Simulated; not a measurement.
Valence configurations of Es+ (all share [Rn]). All-electron calculation, Dirac Kohn-Sham, PBEsol, spin-unpolarised, spherical densities, finite nucleus; open shells fill j = l - 1/2 first; Fermi nuclear charge, rms radius 5.85 fm (estimated from 0.836 A^(1/3) + 0.57 fm). Program: a radial shooting solver on a logarithmic mesh with Libxc functionals. Energies are relative to 5f11 7s1; eigenvalues in eV.

\begin{tabular}{lrrrrrr}
valence & E (eV) & e(5f5/2) & e(5f7/2) & e(6d3/2) & e(7p1/2) & e(7s1/2) \\ \hline
5f11 7s1 & 0.000 & -12.013 & -10.233 & - & - & -9.440 \\
5f12 & 0.901 & -7.160 & -5.484 & - & - & - \\
5f11 7s0.5 7p0.5 & 1.764 & -12.599 & -10.818 & - & -6.257 & -9.795 \\
5f10.5 7s1 7p0.5 & 2.754 & -15.345 & -13.511 & - & -6.768 & -10.541 \\
5f10 7s2 & 2.765 & -17.686 & -15.801 & - & - & -10.942 \\
5f10.5 7p1.5 & 6.553 & -16.460 & -14.622 & - & -7.336 & - \\
5f10 7s1 7p1 & 6.777 & -18.793 & -16.905 & - & -7.527 & -11.570 \\
5f9.5 7s2 7p0.5 & 7.874 & -21.273 & -19.334 & - & -7.712 & -11.961 \\
5f9.5 7s1 7p1.5 & 12.158 & -22.334 & -20.392 & - & -8.224 & -12.543 \\
5f9 6d2 7s1 & 12.491 & -20.373 & -18.396 & -9.242 & - & -10.875 \\
\end{tabular}

NIST lists [Rn] 5f11 7s1 as the ground configuration; this level of theory agrees among the configurations tried. The energies are those of spherical spin-averaged densities, not of single terms.

Timing: 10 timed runs behind this needed 0.22 to 0.25 s of wall time each (median 0.24 s), on one thread (processor not recorded).
